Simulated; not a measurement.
One change: `C[Si]([SiH3])(Cl)Cl` becomes `C[Si](N)(Cl)Cl`.

PBE0-D4/def2-TZVP geometries, multiplicity 1. Each molecule was computed in one conformer, which needn't be the lowest.

| property | `C[Si]([SiH3])(Cl)Cl` |
| --- | --- |
| LUMO energy (ωB97M-V/def2-TZVPP) / eV | 1.58 |
| LUMO energy (PBE0/def2-TZVPP) / eV | -0.24 |
| LUMO energy (B3LYP/def2-TZVPP) / eV | -0.41 |
| size of the dipole moment (ωB97M-V/def2-TZVPP) / D | 1.95 |
| LUMO energy (PBE/def2-TZVPP) / eV | -1.10 |
| zero-point energy (PBE0-D4/def2-TZVP) / kJ/mol | 172.4 |

(1) Give the same properties after the change, and the shifts. (Estimate.)

Answers

(1) Computed: 
| property | `C[Si](N)(Cl)Cl` | shift |
| --- | --- | --- |
| LUMO energy (ωB97M-V/def2-TZVPP) / eV | 2.08 | 0.50 |
| LUMO energy (PBE0/def2-TZVPP) / eV | 0.67 | 0.91 |
| LUMO energy (B3LYP/def2-TZVPP) / eV | 0.32 | 0.73 |
| size of the dipole moment (ωB97M-V/def2-TZVPP) / D | 2.40 | 0.45 |
| LUMO energy (PBE/def2-TZVPP) / eV | -0.17 | 0.93 |
| zero-point energy (PBE0-D4/def2-TZVP) / kJ/mol | 175.8 | 3.4 |

The zero-point energy changes by 3.4 kJ/mol with -3 modes. Dipoles are sizes alone; their direction can turn.

B3LYP here is the variant with VWN-RPA as its local correlation; programs differ in this.

Positive LUMOs are unbound, so they and the gaps depend on the basis.

Wall times of runs on species here (10 to 11 atoms): PBE0-D4/def2-TZVPP single point (2 runs), 4.2 to 4.7 s each; B97M-V/def2-TZVPP single point (2 runs), 10 to 12 s each; PBE0-D4/def2-TZVP relaxation (2 runs), 33 to 35 s each; PBE0-D4/def2-TZVP vibrational analysis (2 runs), 2.9 to 3.2 min each. They ran on 4 threads of Arm Neoverse V1 (where recorded). Some hosts were shared, and the program was a development build.
